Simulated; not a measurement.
Results of a calculation; reference values are marked as such.
Removal energies from the meitnerium ion Mt5+, [Rn] 5f14 6d(3/2: 4, 5/2: 0), by Delta-SCF beside the eigenvalue of the level emptied. Level of theory: Dirac Kohn-Sham, relativistic LDA (MacDonald-Vosko exchange, VWN5 correlation), spin-unpolarised, spherical densities, finite nucleus; Fermi nuclear charge, rms radius of each element as measured or else 0.836 A^(1/3) + 0.57 fm (a radial shooting solver on a logarithmic mesh with Libxc functionals). Sub-shells are occupied by j as written (lower j first in brackets).

removed from                              final configuration  Delta-SCF (eV)  -eigenvalue (eV)
6d3/2                            [Rn] 5f14 6d(3/2: 3, 5/2: 0)          67.306            60.536
6p3/2         [Hg] 5f14 6p(1/2: 2, 3/2: 3) 6d(3/2: 4, 5/2: 0)          107.87            99.870
5f7/2              [Rn] 5f(5/2: 6, 7/2: 7) 6d(3/2: 4, 5/2: 0)          116.10            105.10
5f5/2              [Rn] 5f(5/2: 5, 7/2: 8) 6d(3/2: 4, 5/2: 0)          121.20            110.05

Timing: 5 timed runs behind this took 0.15 to 0.17 s of wall time each (median 0.16 s), on one thread (processor not recorded).
